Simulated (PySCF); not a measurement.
## Static response to an electric field

W(C(NH2)Me)(CO)5, C7H5NO5W (singlet state).
Geometry (PBE0-D3(BJ)/def2-SVP, Å), atoms numbered from 1 in this order:
```
atom  x, y, z in Å
W1    -0.0997    0.0478   -1.0045
C2     0.0106    0.1445    1.2035
C3     0.6127   -0.9412    2.0380
N4    -0.4398    1.1551    1.9132
H5     0.0519   -1.8744    1.8760
H6     1.6371   -1.1434    1.6907
H7     0.6361   -0.7230    3.1209
H8    -0.8718    1.9527    1.4586
H9    -0.3771    1.1833    2.9302
C10   -0.1822   -0.0580   -3.0481
O11   -0.2280   -0.1133   -4.1941
C12    1.9595    0.1498   -1.0466
O13    3.1050    0.1970   -1.0385
C14   -2.1543   -0.0520   -0.8688
O15   -3.2957   -0.1001   -0.7698
C16   -0.2175    2.0927   -1.1301
O17   -0.2940    3.2374   -1.2028
C18    0.0121   -2.0081   -0.9348
O19    0.0724   -3.1535   -0.9085
```

Level: CAM-B3LYP/def2-SVPD (PySCF), static field, nuclei fixed, core orbitals frozen in the response. The polarisability tensor in these axes (au):

```
x   163.26  -4.89   0.44
y    -4.89 170.98   1.88
z     0.44   1.88 173.34
```

Task: Give the principal values, the mean and the anisotropy Δα = √{½[(α1 − α2)² + (α2 − α3)² + (α1 − α3)²]}.

Result: Principal values 160.78, 171.91 and 174.89 au; mean 169.19 au = 25.07 Å³ = 27.90 × 10⁻⁴⁰ C²·m²/J; Δα = 12.89 au (8 % of the mean).

Task: What is the dipole moment, and where does it point?

Result: (-0.10, 1.02, 6.61) D, 6.69 D in size, pointing from the negative to the positive side. Measured along this direction, the outermost atoms are O11 at the negative end and H9 and H7 at the positive end.

Task: Orientational against electronic polarisability at 350 K (dilute gas, rigid molecules)?

Result: In Gaussian units μ²/3kT = 308.47 Å³ against 25.07 Å³, a ratio of 12.30; the Debye molar polarisation (4π/3)N_A(α + μ²/3kT) is 841.4 cm³/mol, leaving out the vibrational part.

Task: Estimate the molar refractivity from the static electronic polarisability.

Result: Lorentz–Lorenz: R = (4π/3)N_A α = 2.5225 cm³/(mol·Å³) × 25.07 Å³ = 63.2 cm³/mol, in the limit of long wavelengths.

Task: Form Σ f/ω² (atomic units) for the 10 lowest TDDFT singlets, given as eV and f, and set it beside the mean polarisability, which is this sum over all singlets: 3.13, 0.0001; 3.31, 0.0070; 3.38, 0.0060; 3.41, 0.0050; 3.52, 0.0002; 3.56, 0.0032; 3.73, 0.0578; 3.79, 0.0077; 3.83, 0.0033; 4.03, 0.0084.

Result: They add up to 5.42 au, 3.2 % of the 169.19 au; the largest single term is 3.07 au, from the state at 3.73 eV. Terms in order: 0.01, 0.47, 0.39, 0.32, 0.01, 0.19, 3.07, 0.40, 0.17, 0.38 au. Higher excitations give the rest. The strengths listed sum to 0.099.

Task: Directions of the eigenvectors, and the extent of the frame along each?

Result: Largest value along (-0.25, 0.65, 0.72), where the nuclei span 5.99 Å; middle along (0.38, -0.61, 0.69), 5.77 Å; least along (0.89, 0.44, -0.10), 5.86 Å. 

Isolated species at its PBE0-D3(BJ)/def2-SVP geometry, gas phase. Atoms past krypton carry effective core potentials; spin–orbit coupling is left out.

The run behind these numbers computed excited states as well. Time: 1.8 min wall, 4.0 min CPU (grids of density and orbitals included); peak memory 3.0 GiB. Hardware: 2 threads, Intel Xeon 6975P-C (x86_64), shared host with 192 logical CPUs at a one-minute load of 42.
